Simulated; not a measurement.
Correlation energies from several functionals, in hartree. Species: No2+ [Rn] 5f14; Cu [Ar] 3d10 4s1. Method: non-relativistic Kohn-Sham, exchange-only LDA, spin-polarised, spherical densities, point nucleus; computed with a radial shooting solver on a logarithmic mesh with Libxc functionals. Every spin shell is full or empty, so the densities are truly spherical. Functionals are evaluated on that one density, not self-consistently.

functional     No2+       Cu
PW92        -10.910  -2.5403
VWN5        -10.952  -2.5524
PZ          -10.923  -2.5354
LYP         -5.6076  -1.3673
AM05        -10.338  -2.3370
OP (B88)    -5.5375  -1.3161
SCAN        -6.6436  -1.3630
Tao-Mo      -6.4634  -1.2743

Time and hardware: of two timed runs behind this, the shorter took 0.17 s of wall time and the longer 0.32 s, on one thread (processor not recorded).
